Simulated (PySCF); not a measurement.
**Electric field gradients of [OsCp(CO)2(PH3)]+ ([O+]#[C-]->[Os+2]1234(<-[PH3])(<-[C-]#[O+])<-[cH]5[cH]->1[cH]->2[cH-]->3[cH]->45, [C7H8O2OsP]+)**

Cartesian coordinates in Å; atom numbers follow the order of the lines, from 1:
```xyz
19

Os    0.131    0.275   -0.370
C    -1.076    0.362    1.556
C    -0.045    1.362    1.596
C     1.214    0.702    1.559
C     0.977   -0.714    1.496
C    -0.435   -0.909    1.503
H    -2.149    0.541    1.614
H    -0.200    2.438    1.668
H     2.189    1.187    1.600
H     1.736   -1.495    1.501
H    -0.942   -1.875    1.484
C     1.687    0.377   -1.470
O     2.652    0.449   -2.070
C    -0.719    1.641   -1.393
O    -1.239    2.493   -1.943
P    -0.771   -1.364   -1.778
H    -2.147   -1.655   -1.611
H    -0.213   -2.662   -1.680
H    -0.715   -1.160   -3.177
```

Total charge +1.

Method: field gradients with picture change at PBE0/pcSseg-1 (x2c-TZVPall-2c with s functions decontracted on Os, pcSseg-1 with s functions decontracted on P), two-component X2C with spin–orbit coupling (screened-nuclear two-electron part), gas phase, Gaussian nuclear model, structure from PBE0-D3(BJ)/def2-SVP; PySCF 2.14.0.

Quadrupole moments (barn): 17O -0.02558.

Task: Give Vzz, the asymmetry η and eQq/h.

Result: 
```csv
nucleus,atoms,Vzz (au),η,eQq/h (MHz)
17O,O13/O15,0.206,0.84,-1.24
```

Task: What do the heavy atoms' gradients become without picture change?

Result: 
```tsv
atoms	with picture change	without
Os1	2.781	2.520
```

Vzz in au. Without picture change the untransformed operator acts on decoupled orbitals, whose amplitude near the nucleus is too large, though p and d parts of opposite sign can make the total fall.

The PySCF run behind this (19 atoms in its input) took 35 min of wall time on one thread of Arm Neoverse N1, with a peak memory of 2.9 GiB. The host was shared, so the time is rough.
